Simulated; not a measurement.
Results of a calculation; reference values are marked as such.
The mendelevium ion Md+, 100 electrons, occupied as [Xe] 4f14 5d10 5f13.5 6s1.5 6p6 7s1 (fractional occupations, a model configuration).

Level of theory: non-relativistic Kohn-Sham, PW91, spin-unpolarised, spherical densities, point nucleus; relativity is left out, which matters for an element this heavy (a radial shooting solver on a logarithmic mesh with Libxc functionals).

Energy parts (hartree):
total: -32037.5783
kinetic: 32031.5662
electron-nucleus: -76027.2783
Hartree: 12468.7605
exchange-correlation: -510.6267

Orbitals (lengths in bohr, moments of r in powers of bohr; <r^-3> diverges for s and p1/2; r(max) is where P^2 peaks):
| orbital | occ. | eigenvalue (hartree) | r(max) | <r^-3> | <r^2> |
|---|---|---|---|---|---|
| 1s | 2 | -4481.696 | 0.009938 | - | 0.0002990 |
| 2s | 2 | -792.0220 | 0.05363 | - | 0.004558 |
| 2p | 6 | -768.7683 | 0.04145 | 37670 | 0.003338 |
| 3s | 2 | -205.5795 | 0.1441 | - | 0.02707 |
| 3p | 6 | -193.9550 | 0.1347 | 8703 | 0.02458 |
| 3d | 10 | -172.2190 | 0.1046 | 1601 | 0.01843 |
| 4s | 2 | -54.23102 | 0.3105 | - | 0.1177 |
| 4p | 6 | -48.68118 | 0.3063 | 2353 | 0.1170 |
| 4d | 10 | -38.27974 | 0.2926 | 402.8 | 0.1134 |
| 4f | 14 | -23.71847 | 0.2436 | 109.3 | 0.1009 |
| 5s | 2 | -11.84659 | 0.6229 | - | 0.4753 |
| 5p | 6 | -9.57043 | 0.6372 | 603.8 | 0.5108 |
| 5d | 10 | -5.52012 | 0.6714 | 88.16 | 0.6130 |
| 5f | 13.5 | -0.73230 | 0.7760 | 13.53 | 1.229 |
| 6s | 1.5 | -1.67190 | 1.352 | - | 2.544 |
| 6p | 6 | -1.06751 | 1.487 | 80.82 | 3.310 |
| 7s | 1 | -0.29109 | 3.658 | - | 19.34 |

The highest occupied level is 7s at -7.921 eV. The electron density at the nucleus is 7.46e+05 e/bohr^3.

The calculation behind this needed 0.16 s (wall time) on one thread (processor not recorded).
